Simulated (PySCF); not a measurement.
PySCF input (M06-2X/def2-TZVPD) for a single point on triplet KCl, an excited state (the ground state is a closed-shell singlet):

```python
from pyscf import gto, scf, dft

mol = gto.M(
    atom='''
    K    -0.00000000   -0.00000000   -1.27568738
    Cl    0.00000000    0.00000000    1.42576825
    ''',
    basis='def2-tzvpd',
    charge=0,
    spin=2,
    symmetry='C2v',
    verbose=4,
)

mf = dft.UKS(mol, xc='m062x').density_fit(auxbasis='def2-universal-jkfit')
mf.grids.level = 4
mf.conv_tol = 1e-9
mf.max_cycle = 100
mf.max_memory = 1500
mf.kernel()
if not mf.converged:
    mf = mf.newton()
    mf.kernel(mf.make_rdm1())
mf.analyze()
```

Output from the end of the SCF through the first 20 beta orbitals:

```
Extra cycle  E= -1060.01821007908  delta_E= -1.27e-11  |g|= 7.18e-06  |ddm|= 2.62e-05
converged SCF energy = -1060.01821007908  <S^2> = 2.0032173  2S+1 = 3.0021441
**** SCF Summaries ****
Total Energy =                       -1060.018210079076198
Nuclear Repulsion Energy =              63.271162860875876
One-electron Energy =                -1585.083425170712871
Two-electron Energy =                  461.794052230760769
Two-electron Coulomb Energy =          523.449149878438675
DFT Exchange-Correlation Energy =      -61.655097647677906
HOMO-LUMO gap [eV] =                    -2.973989790116815
Wave-function symmetry = B2
alpha occupancy for each irrep:     A1   A2   B1   B2
                                    11    0    4    4
beta  occupancy for each irrep:     A1   A2   B1   B2
                                    10    0    4    3
**** MO energy ****
alpha MO #1 (A1 #1), energy= -131.069834555497 occ= 1
alpha MO #2 (A1 #2), energy= -102.736120933851 occ= 1
alpha MO #3 (A1 #3), energy= -13.6011552551029 occ= 1
alpha MO #4 (B2 #1), energy= -10.912744237151 occ= 1
alpha MO #5 (B1 #1), energy= -10.9126470486207 occ= 1
alpha MO #6 (A1 #4), energy= -10.9123107454667 occ= 1
alpha MO #7 (A1 #5), energy= -9.8928383755879 occ= 1
alpha MO #8 (B2 #2), energy= -7.62922305842072 occ= 1
alpha MO #9 (A1 #6), energy= -7.6082776032007 occ= 1
alpha MO #10 (B1 #2), energy= -7.60810994431668 occ= 1
alpha MO #11 (A1 #7), energy= -1.49974029124687 occ= 1
alpha MO #12 (A1 #8), energy= -0.991519293134001 occ= 1
alpha MO #13 (A1 #9), energy= -0.825810797890515 occ= 1
alpha MO #14 (B2 #3), energy= -0.823351659350999 occ= 1
alpha MO #15 (B1 #3), energy= -0.822823588956055 occ= 1
alpha MO #16 (B2 #4), energy= -0.511102580709572 occ= 1
alpha MO #17 (A1 #10), energy= -0.469003702473135 occ= 1
alpha MO #18 (B1 #4), energy= -0.463905991898796 occ= 1
alpha MO #19 (A1 #11), energy= -0.120881017651509 occ= 1
alpha MO #20 (B2 #5), energy= -0.00553562979487054 occ= 0
alpha MO #21 (B1 #5), energy= -0.00347235679465641 occ= 0
alpha MO #22 (A1 #12), energy= 0.00221193865322178 occ= 0
alpha MO #23 (A1 #13), energy= 0.0341719835945655 occ= 0
alpha MO #24 (A1 #14), energy= 0.0548130396957851 occ= 0
alpha MO #25 (B2 #6), energy= 0.0608460799463657 occ= 0
alpha MO #26 (B1 #6), energy= 0.0631945575044082 occ= 0
alpha MO #27 (A1 #15), energy= 0.0721077079032406 occ= 0
alpha MO #28 (B2 #7), energy= 0.0722130290075125 occ= 0
alpha MO #29 (A2 #1), energy= 0.0723805998767303 occ= 0
alpha MO #30 (A1 #16), energy= 0.0736276600903271 occ= 0
alpha MO #31 (B1 #7), energy= 0.0750492306942157 occ= 0
alpha MO #32 (B2 #8), energy= 0.0988865518121145 occ= 0
alpha MO #33 (B1 #8), energy= 0.101806875827378 occ= 0
alpha MO #34 (A1 #17), energy= 0.135342762767632 occ= 0
alpha MO #35 (A1 #18), energy= 0.194675925888156 occ= 0
alpha MO #36 (A2 #2), energy= 0.195453323929063 occ= 0
alpha MO #37 (A1 #19), energy= 0.224332859801353 occ= 0
alpha MO #38 (B2 #9), energy= 0.229469234459053 occ= 0
alpha MO #39 (A1 #20), energy= 0.231832424158489 occ= 0
alpha MO #40 (B1 #9), energy= 0.238398381997349 occ= 0
alpha MO #41 (A1 #21), energy= 0.289470252989069 occ= 0
alpha MO #42 (A2 #3), energy= 0.289526128845509 occ= 0
alpha MO #43 (B2 #10), energy= 0.312239786904252 occ= 0
alpha MO #44 (B1 #10), energy= 0.315560175476842 occ= 0
alpha MO #45 (A1 #22), energy= 0.319082751358096 occ= 0
alpha MO #46 (B2 #11), energy= 0.465469157003307 occ= 0
alpha MO #47 (B1 #11), energy= 0.480404016616461 occ= 0
alpha MO #48 (A1 #23), energy= 0.520406299436122 occ= 0
alpha MO #49 (A1 #24), energy= 0.577359502181906 occ= 0
alpha MO #50 (A2 #4), energy= 0.581440273240318 occ= 0
alpha MO #51 (A1 #25), energy= 0.608117514612143 occ= 0
alpha MO #52 (B2 #12), energy= 0.614698683624825 occ= 0
alpha MO #53 (B1 #12), energy= 0.633642468851848 occ= 0
alpha MO #54 (B2 #13), energy= 0.697667787882578 occ= 0
alpha MO #55 (B1 #13), energy= 0.699191092443082 occ= 0
alpha MO #56 (A1 #26), energy= 0.849715929601896 occ= 0
alpha MO #57 (A1 #27), energy= 0.952415222750268 occ= 0
alpha MO #58 (A1 #28), energy= 1.12423579111858 occ= 0
alpha MO #59 (A1 #29), energy= 1.18871684545032 occ= 0
alpha MO #60 (A2 #5), energy= 1.18872459537991 occ= 0
alpha MO #61 (B2 #14), energy= 1.2056483189941 occ= 0
alpha MO #62 (B1 #14), energy= 1.20767509170077 occ= 0
alpha MO #63 (A1 #30), energy= 1.27268337952011 occ= 0
alpha MO #64 (A1 #31), energy= 1.86144524858137 occ= 0
alpha MO #65 (A2 #6), energy= 1.86431735230377 occ= 0
alpha MO #66 (B2 #15), energy= 1.90303885869659 occ= 0
alpha MO #67 (B1 #15), energy= 1.93385439982049 occ= 0
alpha MO #68 (A1 #32), energy= 1.95502033863807 occ= 0
alpha MO #69 (B2 #16), energy= 2.01372196207574 occ= 0
alpha MO #70 (B1 #16), energy= 2.01694095479205 occ= 0
alpha MO #71 (A1 #33), energy= 2.02811398002191 occ= 0
alpha MO #72 (A2 #7), energy= 2.02995340466749 occ= 0
alpha MO #73 (B2 #17), energy= 2.04842345062671 occ= 0
alpha MO #74 (B1 #17), energy= 2.07994116827221 occ= 0
alpha MO #75 (A1 #34), energy= 2.1579055713637 occ= 0
alpha MO #76 (B2 #18), energy= 2.19267508220756 occ= 0
alpha MO #77 (B1 #18), energy= 2.23460395960306 occ= 0
alpha MO #78 (A1 #35), energy= 2.35212988539631 occ= 0
alpha MO #79 (B2 #19), energy= 10.7076437451212 occ= 0
alpha MO #80 (B1 #19), energy= 10.7519355602801 occ= 0
alpha MO #81 (A1 #36), energy= 10.8404209633289 occ= 0
alpha MO #82 (A1 #37), energy= 24.8259653522462 occ= 0
beta  MO #1 (A1 #1), energy= -131.068691733026 occ= 1
beta  MO #2 (A1 #2), energy= -102.724296021985 occ= 1
beta  MO #3 (A1 #3), energy= -13.5998178522264 occ= 1
beta  MO #4 (B2 #1), energy= -10.9119584858976 occ= 1
beta  MO #5 (B1 #1), energy= -10.911919427294 occ= 1
beta  MO #6 (A1 #4), energy= -10.9115952024622 occ= 1
beta  MO #7 (A1 #5), energy= -9.88951504386858 occ= 1
beta  MO #8 (A1 #6), energy= -7.60428128243367 occ= 1
beta  MO #9 (B1 #2), energy= -7.60427438235997 occ= 1
beta  MO #10 (B2 #2), energy= -7.59949203900575 occ= 1
beta  MO #11 (A1 #7), energy= -1.49648042813372 occ= 1
beta  MO #12 (A1 #8), energy= -0.926370389778434 occ= 1
beta  MO #13 (B2 #3), energy= -0.823653602756421 occ= 1
beta  MO #14 (B1 #3), energy= -0.823338507819191 occ= 1
beta  MO #15 (A1 #9), energy= -0.822917579136885 occ= 1
beta  MO #16 (A1 #10), energy= -0.447259848250038 occ= 1
beta  MO #17 (B1 #4), energy= -0.443174334668663 occ= 1
beta  MO #18 (B2 #4), energy= -0.230173127503281 occ= 0
beta  MO #19 (A1 #11), energy= -0.0219909981881088 occ= 0
beta  MO #20 (A1 #12), energy= 0.0380702731372686 occ= 0
```
